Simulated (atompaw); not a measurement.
**Building the PAW (atompaw) potential for neodymium (PBE, scalar-relativistic).**

| Property | Result |
| --- | --- |
| Element | neodymium |
| Generator | atompaw 4.2.0.5 |
| Type | PAW |
| Functional | PBE |
| Relativity | scalar-relativistic |
| Frozen core | [Kr] 4d10 |
| Valence charge | 14 |
| Reference configuration | 4f4 5s2 5p6 5d0 6s0 6p0 (charge +2) |
| Partial waves | 5s (bound): rc 1.60 bohr; 6s (bound, empty): rc 2.60 bohr; 5p (bound): rc 2.10 bohr; 6p (bound, empty): rc 2.55 bohr; 5d (bound, empty): rc 3.00 bohr; 5d channel at -0.1 Ry: rc 3.00 bohr; 4f (bound): rc 1.15 bohr; 4f channel at 2.05 Ry: rc 1.15 bohr |
| Local potential | bessel scheme, radius 2.70 bohr |
| Core correction | smooth core density matched at 2.45 bohr |
| Augmentation charge | sinc compensation charge, radius 2.20 bohr; PAW radius 3.00 bohr; waves and projectors: modrrkj vanderbiltortho |

Problem. Does the generator finish with these settings?

Solution. Yes, a potential is produced.

Problem. Estimate the cutoffs (Ry, on a coarse ladder) from which the occupation-weighted sum of valence levels, in a spherical-Bessel basis at the reference potential, stays within 10 and 1 mRy of its value at 400 Ry.

Solution. 110 Ry and 200 Ry.

Problem. Does the potential have ghost states?

Solution. No extra level below or beside the all-electron valence levels (s, p, d, f tested).

Problem. Is the overlap operator S = 1 + Σ q|β⟩⟨β| positive definite (Bessel basis up to 400 Ry)?

Solution. Yes: its lowest eigenvalue is 0.52 (f channel).

Problem. Which valence shell sets the plane-wave cutoff?

Solution. 4f: its level needs 140 Ry to come within 1 mRy, against 21 Ry for 5s.

The atompaw run behind this took 9.2 s (wall time) on one thread (processor not recorded).
